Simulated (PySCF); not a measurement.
thionyl fluoride (F2OS), SMILES O=S(F)F. Atoms are numbered in the order given.

```xyz
4

O      1.3714     0.3514     0.0000
S      0.1653    -0.4056     0.0000
F     -0.7564     0.2044     1.1656
F     -0.7564     0.2044    -1.1656
```
Charge 0, spin multiplicity 1.

The structure is a stationary point at B3LYP-D3(BJ)/def2-TZVP.

Level of theory: HF/def2-TZVPD in PySCF.

ESP charges are fitted to the potential on shells at 1.4 to 2.0 van der Waals radii. Atomic charges (e):

```
atom  ESP fit    IAO  meta-Löwdin
----  -------  -----  -----------
O1      -0.32  -0.88        -0.80
S2       0.60   1.91         1.76
F3      -0.14  -0.52        -0.48
F4      -0.14  -0.52        -0.48
```
